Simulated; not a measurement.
PBE against B3LYP (VWN5) for H3O3Si (SMILES O[Si](O)O), multiplicity 2. Each level is taken at its own relaxed geometries (where no basis is named, def2-TZVP; DFT functionals carry a dispersion term only where D3 is named).

The structure compared is the lowest at B3LYP (VWN5) among those that both levels reach and that pass the checks made (modes over 15 cm⁻¹, clear bonding, no singlet with degenerate open orbitals and, where defined, T1 under 0.022 for singlets or 0.03 for open shells and <S²> within 0.1 of the pure value). Its geometry at B3LYP (VWN5):

```xyz
7

O     -0.9456    -0.8058    -0.9302
Si    -0.1652    -0.1198     0.3490
O     -0.2590     1.5180     0.1914
O      1.4230    -0.5541     0.2766
H     -1.8788    -0.6023    -1.0453
H      0.1941     2.0567     0.8472
H      1.6315    -1.4926     0.3111
```
Charge 0, spin multiplicity 2.

```json
[
 {"quantity": "mean O–H bond (Å)", "PBE": "0.971", "B3LYP (VWN5)": "0.962", "PBE − B3LYP (VWN5)": "+0.009"},
 {"quantity": "mean O–Si bond (Å)", "PBE": "1.662", "B3LYP (VWN5)": "1.648", "PBE − B3LYP (VWN5)": "+0.014"},
 {"quantity": "highest mode (cm⁻¹)", "PBE": "3746", "B3LYP (VWN5)": "3851", "PBE − B3LYP (VWN5)": "-106"},
 {"quantity": "harmonic zero-point energy (kcal/mol)", "PBE": "25.34", "B3LYP (VWN5)": "25.97", "PBE − B3LYP (VWN5)": "-0.63"}
]
```

The ab initio and DFT runs are unrestricted. Only some starts were tried; other isomers or loose complexes may lie lower. Modes are matched by rank, not by symmetry. 

B3LYP (VWN5) is itself an approximate functional, so these are differences between two approximations. Differences are taken before rounding.
Like structures have the same bonds, angles within 12° and torsions within 30°; open shells and d-metal species must also agree within 0.045 Å and 12 % in the top mode, and such a diatomic may not be both longer by over 0.015 Å and stiffer by over 3 % at one level, to screen out the grossest mismatches of electronic state.
Bonds are judged by distance (1.2 times the sum of covalent radii, 1.32 for bridging hydrogen, 1.5 where pieces are held stiffly; atoms across a flat four-ring of two O, N, S or halogen bridges, and doubly bridged s-block atoms, are not joined).
